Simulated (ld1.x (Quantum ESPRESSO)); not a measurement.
# Building the TM potential for Ir (Z = 77) (PBE, scalar-relativistic).

The input file (ld1.x (Quantum ESPRESSO) 7.5):

```
&input
   title='Ir', zed=77., rel=1, dft='PBE', iswitch=3,
   config='[Xe] 4f14 5d7.5 6s1.5 6p0',
   nld=3, rlderiv=2.45, eminld=-9.0, emaxld=5.0, deld=0.04
 /
 &inputp
   pseudotype=2, tm=.true., lloc=2,
   nlcc=.false.,
   file_pseudopw='Ir.UPF', file_wfcaegen='ae.wfc', file_wfcncgen='nc.wfc', file_beta='beta', file_chi='chi'
 /
3
5S  1  0   2.00   0.00  1.30  1.30  0.0
5P  2  1   6.00   0.00  1.05  1.05  0.0
5D  3  2   7.50   0.00  2.25  2.25  0.0
 &test
   configts(1)='5s2 5p6 5d7.5 6s1.5 6p0'
 /
```

Command:

```bash
ld1.x < Ir.in > Ir.out
```

Resulting log (shortened: banner, matrices, multipoles, cross overlaps and the repeated all-electron block are left out):

```
Program LD1 v.7.5
     --------------------------- All-electron run ----------------------------

     Ir
     scalar relativistic calculation

     atomic number is 77.00
     dft =PBE   lsd =0 sic =0 latt =0  beta=0.20 tr2=1.0E-14
     Exchange-correlation= PBE
                           (   1   4   3   4   0   0   0)
     mesh =1277 r(mesh) = 100.10249 a.u. xmin = -7.00 dx = 0.01250
     1 Ry =  13.60569312 eV, c = 137.03599908

     n l     nl                  e(Ry)          e(Ha)          e(eV)
     1 0     1S 1( 2.00)     -5595.9976     -2797.9988    -76137.4261
     2 0     2S 1( 2.00)      -978.8295      -489.4148    -13317.6542
     2 1     2P 1( 6.00)      -850.2213      -425.1107    -11567.8501
     3 0     3S 1( 2.00)      -228.8646      -114.4323     -3113.8617
     3 1     3P 1( 6.00)      -191.2662       -95.6331     -2602.3088
     4 0     4S 1( 2.00)       -48.7461       -24.3730      -663.2240
     4 1     4P 1( 6.00)       -36.4176       -18.2088      -495.4866
     3 2     3D 1(10.00)      -149.9192       -74.9596     -2039.7550
     5 0     5S 1( 2.00)        -7.1049        -3.5525       -96.6674
     5 1     5P 1( 6.00)        -3.9297        -1.9648       -53.4657
     4 2     4D 1(10.00)       -21.2864       -10.6432      -289.6157
     4 3     4F 1(14.00)        -4.4705        -2.2352       -60.8237
     5 2     5D 1( 7.50)        -0.4597        -0.2299        -6.2551
     6 0     6S 1( 1.50)        -0.4360        -0.2180        -5.9315
     6 1     6P 1( 0.00)        -0.0779        -0.0389        -1.0598

     final scf error:  7.9E-15 reached in  27 iterations

     Etot =  -35655.129718 Ry,  -17827.564859 Ha, -485112.753202 eV

     Ekin =   39650.897368 Ry,   19825.448684 Ha,  539477.941634 eV
     Encl =  -88493.728659 Ry,  -44246.864330 Ha,-1204018.515444 eV
     Eh   =   13879.930552 Ry,    6939.965276 Ha,  188846.075665 eV
     Exc  =    -692.228979 Ry,    -346.114489 Ha,   -9418.255058 eV

     normalization and overlap integrals

     s(1S/1S) =  1.000000  <r> =   0.0174  <r2> =    0.0004  r(max) =   0.0108
     s(2S/2S) =  1.000000  <r> =   0.0736  <r2> =    0.0064  r(max) =   0.0620
     s(2P/2P) =  1.000000  <r> =   0.0662  <r2> =    0.0054  r(max) =   0.0514
     s(3S/3S) =  1.000000  <r> =   0.1904  <r2> =    0.0415  r(max) =   0.1749
     s(3P/3P) =  1.000000  <r> =   0.1913  <r2> =    0.0424  r(max) =   0.1749
     s(4S/4S) =  1.000000  <r> =   0.4233  <r2> =    0.2022  r(max) =   0.3990
     s(4P/4P) =  1.000000  <r> =   0.4505  <r2> =    0.2307  r(max) =   0.4195
     s(3D/3D) =  1.000000  <r> =   0.1733  <r2> =    0.0352  r(max) =   0.1414
     s(5S/5S) =  1.000000  <r> =   0.9785  <r2> =    1.0750  r(max) =   0.8880
     s(5P/5P) =  1.000000  <r> =   1.1362  <r2> =    1.4624  r(max) =   1.0062
     s(4D/4D) =  1.000000  <r> =   0.4784  <r2> =    0.2647  r(max) =   0.4247
     s(4F/4F) =  1.000000  <r> =   0.5353  <r2> =    0.3513  r(max) =   0.3940
     s(5D/5D) =  1.000000  <r> =   1.7541  <r2> =    3.7377  r(max) =   1.3083
     s(6S/6S) =  1.000000  <r> =   2.9514  <r2> =   10.0211  r(max) =   2.4138
     s(6P/6P) =  1.000000  <r> =   4.8453  <r2> =   28.1374  r(max) =   3.6009

     ------------------------ End of All-electron run ------------------------

     --------------------- Generating NC pseudopotential ---------------------

      Generating local pot.: lloc=2, matching radius rcloc =   2.2500

      Wfc   5S  rcut= 1.292  Using Troullier-Martins method

      Wfc   5P  rcut= 1.058  Using Troullier-Martins method

     ------------------- End of pseudopotential generation -------------------

     Computing logarithmic derivative in   2.45951

       Warning: n=1, l=0 expected 0 nodes, found 1
       Setting wfc to zero for this iteration
       (This warning will only be printed once per wavefunction)

       Warning: n=3, l=1 expected 1 nodes, found 2
       Setting wfc to zero for this iteration
       (This warning will only be printed once per wavefunction)

     Computing logarithmic derivative in   2.45951
     Computing the partial wave expansion
     R is outside the sphere for l=    0 j= 0.00
     R is outside the sphere for l=    1 j= 0.00
       no projector for channel:   2

     ---------------------- Testing the pseudopotential ----------------------

     Ir
     scalar relativistic calculation

     atomic number is 77.00   valence charge is 17.00
     dft =PBE   lsd =0 sic =0 latt =0  beta=0.20 tr2=1.0E-14
     mesh =1277 r(mesh) = 100.10249 xmin = -7.00 dx = 0.01250

     n l     nl             e AE (Ry)        e PS (Ry)    De AE-PS (Ry)
     1 0     5S   1( 2.00)       -7.10492       -7.10495        0.00002
     2 1     5P   1( 6.00)       -3.92965       -3.92973        0.00008
     3 2     5D   1( 7.50)       -0.45974       -0.45974        0.00000
     2 0     6S   1( 1.50)       -0.43595       -0.38669       -0.04926  !
     3 1     6P   1( 0.00)       -0.07790       -0.07790        0.00000

     eps = 3.9E-15  iter = 19

     Etot =  -35655.129718 Ry,  -17827.564859 Ha, -485112.753202 eV
     Etotps =  -208.453323 Ry,    -104.226662 Ha,   -2836.151948 eV

     Ekin =      64.889161 Ry,      32.444581 Ha,     882.862018 eV
     Encl =    -424.062837 Ry,    -212.031419 Ha,   -5769.668829 eV
     Ehrt =     172.817666 Ry,      86.408833 Ha,    2351.304135 eV
     Ecxc =     -20.533144 Ry,     -10.266572 Ha,    -279.367656 eV
     Epseu=      -1.564170 Ry,      -0.782085 Ha,     -21.281615 eV

     ---------------------- End of pseudopotential test ----------------------
```

Note: ghost states, extra bound levels that the all-electron valence spectrum of the same l lacks: s at -1289.6 eV, p at -106.3 eV. A true bound ghost makes a file unfit for plane-wave use. The potential misses its own reference levels by up to 0.7 eV.

Generation and configuration tests took about 1.6 s on one core of a shared server CPU.
